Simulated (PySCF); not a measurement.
Bonds: In1-O2, In1-C5, In1-C12, In1-C19, C5-C6, C12-C13, C19-C20. O2 carries H3, H4; C5 carries H7, H8; C6 carries H9, H10, H11; C12 carries H14, H15; C13 carries H16, H17, H18; C19 carries H21, H22; C20 carries H23, H24, H25.

Isolated molecule, scalar relativity only through the core potential, one computed conformer, rapidly exchanging positions averaged. PBE0-D3(BJ)/def2-SVP structure; σ from GIAO-PBE0/pcSseg-1 (def2-TZVP on In); PySCF 2.14.0 with density-fitted response routines.

δ = σ(ref) − σ, references computed at the same level: TMS for 13C (σref 184.41) and 1H (σref 31.27); 17O (σref 334.56) against H2O.

```json
{"atoms": "C6/C13/C20", "nucleus": "13C", "count": "3", "δ (ppm)": "?"}
{"atoms": "H3/H4", "nucleus": "1H", "count": "2", "δ (ppm)": "1.61"}
{"atoms": "O2", "nucleus": "17O", "count": "1", "δ (ppm)": "14.3"}
{"atoms": "H9/H10/H11/H16/H17/H18/H23/H24/H25", "nucleus": "1H", "count": "9", "δ (ppm)": "1.20"}
{"atoms": "H7/H8/H14/H15/H21/H22", "nucleus": "1H", "count": "6", "δ (ppm)": "?"}
{"atoms": "C5/C12/C19", "nucleus": "13C", "count": "3", "δ (ppm)": "3.7"}
```

Task: Complete the table.

Result: 
- C6/C13/C20: 14.5 ppm, carbon bonded to C, 3 H
- H7/H8/H14/H15/H21/H22: 0.45 ppm, hydrogen on a carbon bonded to C, In

In is described by an effective core potential, so it has no shielding of its own here; spin–orbit effects on the atoms bonded to it, which can be large, are absent, and the values of these neighbours are rough. Exchangeable OH/NH protons stand at their gas-phase positions; hydrogen bonding in a real sample shifts them, mostly to higher δ. Shifts are as computed, not scaled to solution data. Of 1309 compounds with measured shifts, 239 miss one by over three times the rms of a fit or turn the order of signals round; such compounds aren't used in these exercises. Experimental scales use liquid or dissolved standards, which lie at an offset from isolated H2O (liquid H2O: subtract about 36 ppm).

Cost: the PBE0/pcSseg-1 In:def2-TZVP NMR shielding run behind this (25 atoms in its input) took 77 s on one thread of Arm Neoverse V2, with a peak memory of 1.4 GiB. The host was shared, so the time is rough.
